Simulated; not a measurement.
Values are calculated unless marked as measured or tabulated.
Species: neutral copernicium. Configuration: [Rn] 5f14 6d10 7s2 (a chosen configuration; the ground configuration is not known). Level of theory: scalar-relativistic Kohn-Sham, PBE, spin-unpolarised, spherical densities, point nucleus (a radial shooting solver on a logarithmic mesh with Libxc functionals).

Normalised radial functions P(r) = r R(r), r in bohr:

r               5d       6d
0.0006111   0.0000   0.0000
0.0007114   0.0000   0.0000
0.0008349   0.0001   0.0000
0.0009719   0.0001   0.0000
0.001131    0.0001   0.0000
0.001328    0.0002   0.0001
0.001546    0.0003   0.0001
0.001814    0.0004   0.0001
0.002112    0.0006   0.0002
0.002478    0.0009   0.0003
0.002885    0.0013   0.0004
0.003359    0.0019   0.0006
0.003941    0.0029   0.0009
0.004588    0.0042   0.0014
0.005385    0.0063   0.0021
0.006268    0.0093   0.0030
0.007298    0.0135   0.0044
0.008564    0.0200   0.0065
0.00997     0.0288   0.0094
0.0117      0.0421   0.0137
0.01362     0.0598   0.0194
0.01586     0.0841   0.0273
0.01861     0.1189   0.0386
0.02166     0.1626   0.0528
0.02542     0.2216   0.0719
0.02959     0.2909   0.0943
0.03473     0.3765   0.1220
0.04043     0.4654   0.1506
0.04707     0.5529   0.1787
0.05523     0.6278   0.2023
0.0643      0.6617   0.2124
0.07546     0.6319   0.2015
0.08784     0.5184   0.1630
0.1023      0.3096   0.0936
0.12       -0.0034  -0.0092
0.1397     -0.3488  -0.1208
0.1639     -0.6846  -0.2261
0.1909     -0.8830  -0.2824
0.224      -0.8713  -0.2647
0.2607     -0.6072  -0.1624
0.3035     -0.1249   0.0082
0.3562      0.5045   0.2135
0.4147      1.0617   0.3679
0.4866      1.4469   0.4211
0.5665      1.5420   0.3352
0.6595      1.3912   0.1276
0.774       1.0670  -0.1684
0.901       0.7199  -0.4543
1.057       0.4096  -0.6934
1.231       0.2065  -0.8241
1.433       0.0891  -0.8537
1.682       0.0306  -0.7948
1.958       0.0091  -0.6836
2.297       0.0020  -0.5413
2.675       0.0004  -0.4061
3.139       0.0000  -0.2803
3.654       0.0000  -0.1845
4.254       0.0000  -0.1135
4.992       0.0000  -0.0627
5.811       0.0000  -0.0324
6.819       0.0000  -0.0144
7.939       0.0000  -0.0058

5d: eigenvalue -271.59 eV, 2 radial nodes at r = 0.120, 0.314 bohr, <r> = 0.592 bohr, 90 % of the charge inside 0.852 bohr. 6d: eigenvalue -8.016 eV, 3 radial nodes at r = 0.118, 0.302, 0.709 bohr, <r> = 1.75 bohr, 90 % of the charge inside 2.69 bohr.

Time and hardware: the calculation behind this needed 0.28 s of wall time on one thread (processor not recorded).
